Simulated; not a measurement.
Q: Isoelectronic series with 50 electrons, each ion in its NIST ground configuration. Method: non-relativistic Kohn-Sham, PBE, spin-polarised, spherical densities, point nucleus; open shells are filled with parallel spins first (spin-orbit coupling, left out, can overturn this in heavy ions); computed with a radial shooting solver on a logarithmic mesh with Libxc functionals. Total energies (hartree) and screening constants sigma, defined by e = -(Z - sigma)^2 / (2 n^2) hartree (* marks an orbital that is empty in some or all of the ions):

| ion | configuration | E (hartree) | 5p down* | 5p up* | 5s down* | 5s up* |
|---|---|---|---|---|---|---|
| Sn | [Kr] 4d10 5s2 5p2 | -6024.87576 | 47.673 | 47.212 | 45.927 | 45.661 |
| Dy16+ | [Kr] 4d10 4f4 | -11560.5446 | 42.992 | 42.891 | 41.965 | 41.864 |
| W24+ | [Kr] 4d10 4f4 | -15044.0545 | 42.276 | 42.200 | 41.231 | 41.156 |
| Pb32+ | [Kr] 4d10 4f4 | -19000.9139 | 41.804 | 41.739 | 40.743 | 40.679 |
| Th40+ | [Kr] 4d10 4f4 | -23430.5929 | 41.466 | 41.408 | 40.391 | 40.334 |
| Cf48+ | [Kr] 4d10 4f4 | -28332.8153 | 41.212 | 41.157 | 40.126 | 40.072 |

Estimate the row of Ce8+ ([Kr] 4d10 5s2 5p2).

A: E (hartree) -8553.7035; 5p down* 43.595; 5p up* 43.419; 5s down* 42.540; 5s up* 42.378.

Time and hardware: 7 timed runs behind this needed 0.18 to 0.2 s of wall time each (median 0.19 s), on one thread (processor not recorded).
